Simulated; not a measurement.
Ideal-gas functions of ClFGeH4OSi, SMILES `F[SiH](Cl)[O][GeH3]` at 600 K and 1 bar, from a frequency run at PBE0-D4/def2-TZVP.

Molar mass 175.18 g/mol, point group C1 (symmetry number 1), electronic degeneracy 1, moments of inertia 155.63, 498.353, 595.282 u Å². Harmonic wavenumbers (cm⁻¹, unscaled): 32, 37, 66, 239, 275, 378, 488, 576, 642, 650, 824, 834, 862, 871, 873, 914, 1092, 2178, 2186, 2197, 2312.

Use S(trans) = R[1.5 ln M + 2.5 ln T − 1.1517]; rotational temperatures θ = 24.2544 K / I; S(rot) = R[ln(√π/σ · √(T³/θAθBθC)) + 1.5]; for each mode x = 1.438777 ν̃/T, S = R[x/(eˣ − 1) − ln(1 − e⁻ˣ)] and H = RT x/(eˣ − 1); 1 cm⁻¹ = 0.0119627 kJ/mol; R = 8.31446 J/(mol·K).

By hand: the entropy, in J/(mol·K).

Translation 187.8. Rotation: θ = 0.1558, 0.0487, 0.0407 K, giving 130.6. Vibration, mode by mode: 29.66, 28.46, 23.65, 13.06, 11.93, 9.41, 7.47, 6.26, 5.50, 5.42, 3.88, 3.81, 3.62, 3.55, 3.54, 3.28, 2.34, 0.28, 0.28, 0.27, 0.21, in all 165.9. Electronic 0.0. Sum 484.3 J/(mol·K).

By hand: H − E and G − E in kJ/mol, counted from the electronic energy.

Zero-point energy ½ × 18526 × 0.0119627 = 110.8; thermal vibration 44.1; translation, rotation and pV give 4 RT = 20.0. H − E = 174.9 kJ/mol, and G − E = 174.9 − 600 × 484.3/1000 = -115.7 kJ/mol.

Vibration gives 34 % of the entropy, 81.8 J/(mol·K) of it from the modes under 150 cm⁻¹: soft modes count most, and the harmonic formula is weakest for them. The sum counts one conformer and one mirror image; others add a mixing term.

Wall times of runs on this molecule (9 atoms): PBE0-D4/def2-TZVP relaxation, 32 s; PBE0-D4/def2-TZVP vibrational analysis, 2.3 min. They ran on 4 threads of Arm Neoverse V2. The hosts were shared with other jobs. The program was a development build.
